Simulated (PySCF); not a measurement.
Compound: C₄H₁₁FGe.
Numbering: `[CH3:1][C:2]([CH3:3])([CH3:4])[GeH2:5][F:6]` (hydrogens: H7, H8, H9 on C1; H10, H11, H12 on C3; H13, H14, H15 on C4; H16, H17 on Ge5)

Structure used (GFN2-xTB), in Å, numbered top down from 1:
```xyz
17
C4H11FGe angstrom
C     -1.0711    1.1368    0.1642
C     -0.1549   -0.0765    0.0536
C      0.2326   -0.5759    1.4406
C     -0.8492   -1.1872   -0.7277
Ge     1.5297    0.4786   -0.9216
F      2.2676    1.7581    0.0362
H     -1.9912    0.8746    0.6855
H     -1.3329    1.5122   -0.8254
H     -0.5783    1.9362    0.7159
H      0.9053   -1.4308    1.3673
H     -0.6523   -0.8831    1.9973
H      0.7360    0.2108    2.0009
H     -1.7586   -1.4953   -0.2125
H     -0.2006   -2.0568   -0.8252
H     -1.1208   -0.8476   -1.7263
H      1.3661    1.1814   -2.2546
H      2.6656   -0.5234   -0.9782
```

The closed-shell SCF was solved with PySCF and density fitting under several settings on one GFN2-xTB geometry (grid level 2 and gas phase unless stated).

```csv
settings,basis functions,SCF cycles,E (Eh),HOMO (eV),LUMO (eV),dipole (D)
PBE0/aug-cc-pVDZ,250,11,-2335.3700,-7.97,-0.26,2.81
X3LYP/pcSseg-1,181,12,-2335.5218,-7.86,0.08,2.76
```

Task: Estimate the rows for these settings: (1) B97-D/pcSseg-1, start guess vsap; (2) HSE06/pcSseg-0, start guess huckel.

Result: 
```json
{"settings": "B97-D/pcSseg-1, start guess vsap", "basis functions": "181", "SCF cycles": "16", "E (Eh)": "-2336.5586", "HOMO (eV)": "-6.78", "LUMO (eV)": "-0.52", "dipole (D)": "2.68"}
{"settings": "HSE06/pcSseg-0, start guess huckel", "basis functions": "92", "SCF cycles": "16", "E (Eh)": "-2332.4245", "HOMO (eV)": "-7.68", "LUMO (eV)": "0.03", "dipole (D)": "2.86"}
```

Task: Over all rows, what range does the HOMO–LUMO gap span?

Result: From 6.26 eV (B97-D/pcSseg-1, start guess vsap) to 7.94 eV (X3LYP/pcSseg-1). The functional of the narrowest has no exact exchange, that of the widest 22 % exact exchange.

Task: And the dipole moment?

Result: From 2.68 D (B97-D/pcSseg-1, start guess vsap) to 2.86 D (HSE06/pcSseg-0, start guess huckel); the largest is 1.07 times the smallest, and the median is 2.79 D.

Whole jobs, the steps after the SCF included, on one thread of an Intel Xeon Platinum 8488C (shared host):

| settings | work after the SCF | wall time | peak memory |
| --- | --- | --- | --- |
| PBE0/aug-cc-pVDZ | spin–spin couplings from 16 perturbed nuclei, spin–dipole term for 1 of them | 69 s | 1.0 GiB |
| X3LYP/pcSseg-1 | shieldings, charges and field gradients, density and orbital grids written | 39 s | 0.84 GiB |
| B97-D/pcSseg-1, start guess vsap | shieldings | 44 s | 0.78 GiB |
| HSE06/pcSseg-0, start guess huckel | shieldings, charges and field gradients | 24 s | 0.59 GiB |

B97-D ran without the empirical dispersion term, which would shift the total energy alone. Cycle counts include a coarse-grid stage where the run had one.
